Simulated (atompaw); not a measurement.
Plane-wave convergence, PAW (atompaw) potential for Pb

lead, PAW, made with atompaw 4.2.0.5 (PBE, scalar-relativistic). Core [Xe] 4f14, reference 5d10 6s1.75 6p2.25. Waves: 6s (bound): rc 2.25 bohr; 6s channel at 1.1 Ry: rc 2.25 bohr; 6p (bound): rc 2.25 bohr; 6p channel at 0.2 Ry: rc 2.25 bohr; 5d (bound): rc 1.70 bohr; 5d channel at -1.15 Ry: rc 2.25 bohr. Local part: bessel scheme, radius 2.15 bohr. Core correction: smooth core density matched at 1.90 bohr. Augmentation charge: sinc compensation charge, radius 1.90 bohr; PAW radius 2.25 bohr; waves and projectors: custom rrkj gramschmidtortho.

The pseudo-atom Hamiltonian at the reference potential is diagonalised in spherical Bessel functions j_l(qr) that vanish at 20 bohr, with q² up to the cutoff. All-electron valence levels (Ry): 6s -0.9061, 6p -0.2709, 5d -1.5887.

Q: How do the lowest levels (Ry) of each channel move with the cutoff, and are there ghosts?

A:

```
cutoff (Ry)     s #1     p #1    p #2     d #1    f #1  Σ f·Δε (mRy)
          8  -0.9059  -0.2698  0.0211  -0.9262  0.1029        6627.9
         12  -0.9060  -0.2708  0.0210  -1.1325  0.1029        4562.4
         15  -0.9061  -0.2708  0.0210  -1.2227  0.1029        3660.1
         21  -0.9061  -0.2708  0.0210  -1.4500  0.1029        1387.2
         30  -0.9062  -0.2709  0.0210  -1.5724  0.1029         162.8
         40  -0.9062  -0.2709  0.0210  -1.5877  0.1029          10.1
         45  -0.9062  -0.2709  0.0210  -1.5877  0.1029           9.8
         55  -0.9062  -0.2709  0.0210  -1.5884  0.1029           3.4
         70  -0.9062  -0.2709  0.0210  -1.5886  0.1029           1.0
         80  -0.9062  -0.2709  0.0210  -1.5886  0.1029           0.9
        100  -0.9062  -0.2709  0.0210  -1.5887  0.1029           0.2
        400  -0.9062  -0.2709  0.0210  -1.5887  0.1029           0.0
```

Result: no extra level below or beside the all-electron valence levels (s, p, d, f tested); 10 mRy is reached at 45 Ry and 1 mRy at 80 Ry.

The atompaw run behind this took 45 s (wall time) on one thread (processor not recorded).
